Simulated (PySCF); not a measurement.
Species: C4H7F3O.
Atom-mapped SMILES: `[CH3:1][O:2][CH2:3][CH2:4][C:5]([F:6])([F:7])[F:8]` (hydrogens: H9, H10, H11 on C1; H12, H13 on C3; H14, H15 on C4)

The same species was optimised twice, with GFN2-xTB and with PBE0-D3(BJ)/def2-SVP (PySCF), and the same property calculations (PySCF, gas phase) were run on both structures.

```tsv
coordinate	GFN2-xTB	PBE0-D3(BJ)/def2-SVP	change
C3–C4 (Å)	1.529	1.515	-0.014
C1–O2 (Å)	1.406	1.394	-0.012
O2–C3 (Å)	1.405	1.394	-0.011
C4–C5 (Å)	1.512	1.503	-0.009
C5–F8 (Å)	1.341	1.335	-0.006
C5–F7 (Å)	1.342	1.340	-0.002
C5–F6 (Å)	1.342	1.340	-0.002
C3–C4–C5 (°)	111.1	113.2	+2.1
F6–C5–F8 (°)	106.5	107.4	+0.9
F7–C5–F8 (°)	106.4	107.4	+1.0
C4–C5–F7 (°)	112.6	111.7	-0.9
C4–C5–F6 (°)	112.5	111.7	-0.8
F6–C5–F7 (°)	106.2	107.0	+0.8
C4–C5–F8 (°)	112.1	111.4	-0.7
C1–O2–C3 (°)	113.0	113.2	+0.2
C1–O2–C3–C4 (°)	180	-179	+1
O2–C3–C4–C5 (°)	180	180	0
C3–C4–C5–F6 (°)	60	61	+1
```

Rotational constants: A = 4802, B = 904.1, C = 891.3 MHz (GFN2-xTB) against A = 4796, B = 908.7, C = 896.4 MHz (PBE0-D3(BJ)/def2-SVP). Point groups within 0.08 Å: Cs and Cs. Atoms that the bonding makes alike are paired by their places after alignment.

On the GFN2-xTB structure: lowest singlet, TDDFT (eV) 6.94 [B3LYP/def2-SVPD]; lowest triplet, Tamm–Dancoff (eV) 6.79 [B3LYP/def2-SVPD]; isotropic polarisability (au) 58.6 [B3LYP/def2-SVPD]; HOMO (eV) -7.66 [B3LYP/def2-SVPD]; LUMO (eV) 0.30 [B3LYP/def2-SVPD]; dipole (D) 2.35 [B3LYP/def2-SVPD]; HOMO (eV) -7.75 [PBE0/pcSseg-1]; LUMO (eV) 1.41 [PBE0/pcSseg-1]; dipole (D) 2.30 [PBE0/pcSseg-1]; GIAO shielding of C1 (ppm) 125.1 [PBE0/pcSseg-1]; GIAO shielding of O2 (ppm) 315.4 [PBE0/pcSseg-1]; GIAO shielding of C3 (ppm) 115.9 [PBE0/pcSseg-1]; GIAO shielding of C4 (ppm) 147.5 [PBE0/pcSseg-1]; GIAO shielding of C5 (ppm) 52.2 [PBE0/pcSseg-1]; GIAO shielding of F6/F7/F8 (mean) (ppm) 254.9 [PBE0/pcSseg-1].

Question: What do these properties become on the PBE0-D3(BJ)/def2-SVP structure?

Answer: 
```json
{"property": "lowest singlet, TDDFT (eV)", "level": "B3LYP/def2-SVPD", "on GFN2-xTB": "6.94", "on PBE0-D3(BJ)/def2-SVP": "6.96", "change": "+0.02"}
{"property": "lowest triplet, Tamm–Dancoff (eV)", "level": "B3LYP/def2-SVPD", "on GFN2-xTB": "6.79", "on PBE0-D3(BJ)/def2-SVP": "6.81", "change": "+0.02"}
{"property": "isotropic polarisability (au)", "level": "B3LYP/def2-SVPD", "on GFN2-xTB": "58.6", "on PBE0-D3(BJ)/def2-SVP": "58.8", "change": "+0.2"}
{"property": "HOMO (eV)", "level": "B3LYP/def2-SVPD", "on GFN2-xTB": "-7.66", "on PBE0-D3(BJ)/def2-SVP": "-7.67", "change": "-0.01"}
{"property": "LUMO (eV)", "level": "B3LYP/def2-SVPD", "on GFN2-xTB": "0.30", "on PBE0-D3(BJ)/def2-SVP": "0.30", "change": "0.00"}
{"property": "dipole (D)", "level": "B3LYP/def2-SVPD", "on GFN2-xTB": "2.35", "on PBE0-D3(BJ)/def2-SVP": "2.26", "change": "-0.09"}
{"property": "energy, GFN2-xTB geometry as zero (kcal/mol)", "level": "B3LYP/def2-SVPD", "on GFN2-xTB": "0.0", "on PBE0-D3(BJ)/def2-SVP": "0.0", "change": "0.0"}
{"property": "HOMO (eV)", "level": "PBE0/pcSseg-1", "on GFN2-xTB": "-7.75", "on PBE0-D3(BJ)/def2-SVP": "-7.77", "change": "-0.02"}
{"property": "LUMO (eV)", "level": "PBE0/pcSseg-1", "on GFN2-xTB": "1.41", "on PBE0-D3(BJ)/def2-SVP": "1.41", "change": "0.00"}
{"property": "dipole (D)", "level": "PBE0/pcSseg-1", "on GFN2-xTB": "2.30", "on PBE0-D3(BJ)/def2-SVP": "2.21", "change": "-0.09"}
{"property": "energy, GFN2-xTB geometry as zero (kcal/mol)", "level": "PBE0/pcSseg-1", "on GFN2-xTB": "0.0", "on PBE0-D3(BJ)/def2-SVP": "-0.2", "change": "-0.2"}
{"property": "GIAO shielding of C1 (ppm)", "level": "PBE0/pcSseg-1", "on GFN2-xTB": "125.1", "on PBE0-D3(BJ)/def2-SVP": "124.8", "change": "-0.3"}
{"property": "GIAO shielding of O2 (ppm)", "level": "PBE0/pcSseg-1", "on GFN2-xTB": "315.4", "on PBE0-D3(BJ)/def2-SVP": "317.2", "change": "+1.8"}
{"property": "GIAO shielding of C3 (ppm)", "level": "PBE0/pcSseg-1", "on GFN2-xTB": "115.9", "on PBE0-D3(BJ)/def2-SVP": "117.0", "change": "+1.1"}
{"property": "GIAO shielding of C4 (ppm)", "level": "PBE0/pcSseg-1", "on GFN2-xTB": "147.5", "on PBE0-D3(BJ)/def2-SVP": "147.0", "change": "-0.5"}
{"property": "GIAO shielding of C5 (ppm)", "level": "PBE0/pcSseg-1", "on GFN2-xTB": "52.2", "on PBE0-D3(BJ)/def2-SVP": "53.5", "change": "+1.3"}
{"property": "GIAO shielding of F6/F7/F8 (mean) (ppm)", "level": "PBE0/pcSseg-1", "on GFN2-xTB": "254.9", "on PBE0-D3(BJ)/def2-SVP": "258.4", "change": "+3.5"}
```

The heavy atoms differ by 0.023 Å rms after alignment (one structure mirrored). Among bonds between heavy atoms C3–C4 changes most (-0.014 Å). Changes are differences of the printed values. Neither structure is proved a minimum here.

The values belong to the conformer `[CH3:1][O:2][CH2:3][CH2:4][C:5]([F:6])([F:7])[F:8]`: C1–O2–C3–C4 -179°, O2–C3–C4–C5 180°, C3–C4–C5–F6 61°.

Wall times with 15 atoms in the input: PBE0/pcSseg-1 NMR shielding (2 runs), 21 to 31 s each; PBE0-D3(BJ)/def2-SVP geometry optimisation, 83 s; TDDFT B3LYP/def2-SVPD (2 runs), 37 s to 2.2 min each. They ran on one thread (processor not recorded). Each time covers all that its run computed.
